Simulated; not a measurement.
The numbers below are computed, except where a source is named.
Q: The dubnium ion Db14+, 91 electrons, occupied as [Hg] 5f(5/2: 5, 7/2: 4) 6p(1/2: 2, 3/2: 0) (not the ground configuration). Code: a radial shooting solver on a logarithmic mesh with Libxc functionals. Model: Dirac Kohn-Sham, relativistic LDA (MacDonald-Vosko exchange, VWN5 correlation), spin-unpolarised, spherical densities, finite nucleus; Fermi nuclear charge, rms radius 5.96 fm (estimated from 0.836 A^(1/3) + 0.57 fm).

Spin-orbit splittings of the eigenvalues, e(l+1/2) - e(l-1/2), with zeta = 2 splitting/(2l+1) and mean radii in bohr:

shell  occ.  splitting (eV)  zeta (eV)  <r> j=l-1/2  <r> j=l+1/2
2p        6            7432       4955      0.03617      0.04826
3p        6            1773       1182       0.1116       0.1332
3d       10           329.0      131.6       0.1139       0.1199
4p        6           493.3      328.8       0.2540       0.2943
4d       10           85.41      34.17       0.2864       0.2976
4f       14           24.56      7.016       0.2778       0.2831
5p        6               ?          ?       0.5262       0.6054
5d       10           20.79      8.315       0.6447       0.6686
5f        9           4.326      1.236       0.7748       0.7878
6p        2           35.60      23.73        1.065        1.203

Estimate the 5p splitting.

A: 136.8 eV (zeta = 91.21 eV).

Time and hardware: the run behind this needed 0.25 s of wall time on one thread (processor not recorded).
